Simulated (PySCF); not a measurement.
Al2(mu-OMe)2(H)4 (C₂H₁₀Al₂O₂), SMILES C[O][AlH2].C[O][AlH2] (of the two monomers; the molecule is their bridged dimer), neutral, multiplicity 1. Atoms are numbered in the order given.

```xyz
16

Al     0.0000     0.0000     1.4222
Al     0.0000     0.0000    -1.4222
O     -1.1950     0.1727     0.0000
C     -2.5937    -0.0200     0.0000
H     -2.9003    -0.5903     0.8911
H     -3.1158     0.9496     0.0000
H     -2.9003    -0.5903    -0.8911
H     -0.3238    -1.3507     2.1989
H      0.3238     1.3507     2.1989
O      1.1950    -0.1727     0.0000
C      2.5937     0.0200     0.0000
H      2.9003     0.5903    -0.8911
H      2.9003     0.5903     0.8911
H      3.1158    -0.9496     0.0000
H     -0.3238    -1.3507    -2.1989
H      0.3238     1.3507    -2.1989
```
Charge 0, spin multiplicity 1.

Geometry: PBE0-D3(BJ)/def2-SVP. The isomer is the one that the SMILES or the coordinates give; other isomers of the formula were not compared.

Method: PBE0-D3(BJ)/def2-SVP (PySCF).

Frequencies are harmonic and unscaled.

```
mode  ν (cm⁻¹)  IR (km/mol)  moving atoms (share of kinetic energy)
----  --------  -----------  --------------------------------------
1           61          7.3                 C 48 %, H 29 %, Al 21 %
2           62          0.0                                 H 100 %
3           63          0.0                                  H 96 %
4          100          0.0                  O 55 %, H 34 %, C 11 %
5          147          2.6                 O 49 %, H 35 %, Al 15 %
6          167          1.8                 C 47 %, H 30 %, Al 17 %
7          210          0.0         Al 33 %, H 31 %, C 26 %, O 10 %
8          340          0.0         Al 41 %, O 26 %, C 23 %, H 10 %
9          402          0.0                                 H 100 %
10         449          1.0         Al 34 %, H 26 %, C 20 %, O 20 %
11         449          0.0                          H 78 %, O 18 %
12         483          0.0                 O 39 %, Al 34 %, H 27 %
13         513          0.0         Al 49 %, C 21 %, O 18 %, H 12 %
14         527          0.0                 H 72 %, Al 18 %, O 10 %
15         604        230.3                 H 70 %, Al 15 %, O 15 %
16         642        290.7                         O 60 %, Al 33 %
17         688          0.0                          H 77 %, O 21 %
18         747        694.9                         H 77 %, Al 20 %
19         777        507.7                                  H 96 %
20         800          0.0                                  H 92 %
21        1144        527.2                          O 50 %, C 43 %
22        1178          0.0                  H 65 %, C 22 %, O 14 %
23        1184         26.9                          H 73 %, C 20 %
24        1196          0.0                  O 50 %, C 34 %, H 16 %
25        1210          0.0                          H 73 %, C 19 %
26        1211          9.6                          H 73 %, C 20 %
27        1472          4.3                                  H 91 %
28        1473          0.0                                  H 93 %
29        1478          9.9                                  H 93 %
30        1479          0.0                                  H 92 %
31        1481         15.4                                  H 97 %
32        1481          0.0                                  H 97 %
33        1919          0.0                                  H 95 %
34        1922        227.9                                  H 99 %
35        1923        581.6                                  H 95 %
36        1932          0.0                                  H 98 %
37        3044         99.9                                  H 98 %
38        3045          0.0                                  H 97 %
39        3146          0.0                          H 90 %, C 10 %
40        3146         22.7                          H 90 %, C 10 %
41        3147         29.8                          H 90 %, C 10 %
42        3147          0.0                          H 90 %, C 10 %
```
